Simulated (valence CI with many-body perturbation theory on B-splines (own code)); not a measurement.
# Bk³²⁺: electric-dipole lines

Computed by relativistic CI+MBPT: five valence electrons over a frozen Dirac-Fock core [Kr] 4d10 4f14, a basis of 11 s, 11 p, 10 d, 8 f, 5 g, 2 h functions for each j, with the one-electron correlation potential Σ1 (screened to all orders), the two-electron term Σ2, the three-electron term Σ3, Breit, model QED; selected single and double excitations, second order for the rest, scaled by the run's own slope (own B-spline code, finite nucleus).

No measured spectrum was set against this ion. As an estimate, large intervals hold to a few tenths of a per cent, small ones and those within an open d or f shell to about a per cent. Among the levels kept, up to 260 cm⁻¹ of a level comes from second order outside the variational space, and about a tenth of that is noise between levels of different J, which matters for small intervals. The list stops below the first excitations out of the core.

Lines 1 to 22 of 22 in falling wavelength, among levels below 209.33 eV, chosen from the strongest by gf and those to the six lowest levels. Wavelengths and rates use the calculated energies. Electric multipoles are in the length gauge, E1 and E2 with the static RPA response of the core. Weak lines are less certain than strong ones. Lines between different terms over intervals too small for the method are left out, as are lines whose strength nearly cancels. The highest levels of a list are the least certain.

Levels are named by their leading jj configuration (3d3/2^4 stands for four electrons in 3d with j = 3/2), which in mixed levels can hold well under half, so a name can repeat and another be missing.

```
λ vac (nm)                       Upper                       Lower   A (s⁻¹)  S (a.u.)
     81.50        (5s^2 5p3/2^3) J=3/2  (5s 5p1/2^2 5p3/2^2) J=3/2  1.33e+06  1.42e-03
     76.68        (5s^2 5p3/2^3) J=3/2  (5s 5p1/2^2 5p3/2^2) J=1/2  4.54e+05  4.04e-04
     73.73  (5s^2 5p1/2^2 5d3/2) J=3/2  (5s^2 5p1/2 5p3/2^2) J=1/2  5.74e+04  4.54e-05
     57.71  (5s^2 5p1/2^2 5d3/2) J=3/2  (5s^2 5p1/2 5p3/2^2) J=5/2  2.70e+06  1.02e-03
     49.42  (5s^2 5p1/2^2 5d3/2) J=3/2  (5s^2 5p1/2 5p3/2^2) J=3/2  1.14e+05  2.72e-05
     47.75        (5s^2 5p3/2^3) J=3/2  (5s 5p1/2^2 5p3/2^2) J=5/2  9.92e+05  2.13e-04
     28.57  (5s^2 5p1/2^2 5d5/2) J=5/2  (5s^2 5p1/2 5p3/2^2) J=5/2  2.87e+07  1.98e-03
     26.38  (5s^2 5p1/2^2 5d5/2) J=5/2  (5s^2 5p1/2 5p3/2^2) J=3/2  2.86e+07  1.56e-03
     21.80        (5s^2 5p3/2^3) J=3/2  (5s^2 5p1/2^2 5d5/2) J=5/2  4.82e+05  9.85e-06
     16.69  (5s 5p1/2^2 5p3/2^2) J=5/2  (5s^2 5p1/2 5p3/2^2) J=5/2  8.82e+09  1.21e-01
     15.91  (5s 5p1/2^2 5p3/2^2) J=5/2  (5s^2 5p1/2 5p3/2^2) J=3/2  1.25e+10  1.49e-01
     15.74        (5s^2 5p3/2^3) J=3/2  (5s^2 5p1/2^2 5d3/2) J=3/2  1.25e+06  9.65e-06
     15.61  (5s 5p1/2^2 5p3/2^2) J=1/2  (5s^2 5p1/2 5p3/2^2) J=1/2  2.77e+10  1.04e-01
     15.42  (5s 5p1/2^2 5p3/2^2) J=3/2  (5s^2 5p1/2 5p3/2^2) J=1/2  9.14e+06  6.62e-05
     14.58  (5s 5p1/2^2 5p3/2^2) J=3/2  (5s^2 5p1/2 5p3/2^2) J=5/2  3.32e+10  2.03e-01
     14.14  (5s 5p1/2^2 5p3/2^2) J=1/2  (5s^2 5p1/2 5p3/2^2) J=3/2  8.32e+07  2.32e-04
     13.98  (5s 5p1/2^2 5p3/2^2) J=3/2  (5s^2 5p1/2 5p3/2^2) J=3/2  1.05e+10  5.67e-02
     10.33  (5s^2 5p1/2^2 5d3/2) J=3/2  (5s^2 5p1/2^2 5p3/2) J=3/2  2.51e+10  5.46e-02
     8.738  (5s^2 5p1/2^2 5d5/2) J=5/2  (5s^2 5p1/2^2 5p3/2) J=3/2  2.83e+11  5.59e-01
     7.175  (5s 5p1/2^2 5p3/2^2) J=5/2  (5s^2 5p1/2^2 5p3/2) J=3/2  1.96e+11  2.14e-01
     6.790  (5s 5p1/2^2 5p3/2^2) J=1/2  (5s^2 5p1/2^2 5p3/2) J=3/2  3.54e+11  1.09e-01
     6.755  (5s 5p1/2^2 5p3/2^2) J=3/2  (5s^2 5p1/2^2 5p3/2) J=3/2  7.33e+11  4.46e-01
```

Run time: a run of the calculation behind this took 2.1 min of wall time on one thread of Arm Neoverse V2. The host was shared with other jobs.
